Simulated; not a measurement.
Polarisabilities and homonuclear dispersion coefficients (atomic units). Method: scalar-relativistic Kohn-Sham, LB94 model potential, spin-polarised, spherical densities, finite nucleus; open shells are filled with parallel spins first (spin-orbit coupling, left out, can overturn this in heavy ions); Fermi nuclear charge, rms radius of each element as measured or else 0.836 A^(1/3) + 0.57 fm; computed with a radial shooting solver on a logarithmic mesh with Libxc functionals. Response by self-consistent Sternheimer equations with the Hartree and adiabatic LDA kernel, the relativistic mass of each level held fixed and spin-orbit coupling left out. For heavy and open-shell atoms this level of theory can miss by tens of per cent. "Uncoupled" leaves out the induced potential. Quadrupole and octupole values are given only where no p, d or f shell is open.

species	configuration	alpha1 (bohr^3)	alpha1, uncoupled	alpha2 (bohr^5)	alpha3 (bohr^7)	C6	C8	recommended alpha1
In	[Kr] 4d10 5s2 5p1	50.82	76.74	-	-	467.2	-	65 +/- 4
No	[Rn] 5f14 7s2	72.83	125.0	1213	19240	859.6	65850	110 +/- 6
C3+	[He] 2s1	3.200	3.822	1.726	4.332	2.410	11.31	-
La2+	[Xe] 5d1	15.05	21.32	-	-	106.0	-	-
Pu+	[Rn] 5f6 7s1	48.58	91.98	-	-	-	-	-
U	[Rn] 5f3 6d1 7s2	114.3	217.7	-	-	-	-	129 +/- 17
N3+	[He] 2s2	2.160	4.227	1.496	3.108	2.057	11.35	-

Recommended values: Schwerdtfeger and Nagle, table of static dipole polarisabilities (2023 update), measured or computed.

Time and hardware: 7 timed runs behind this needed 0.24 to 4.5 s of wall time each (median 2.6 s), on one thread (processor not recorded).
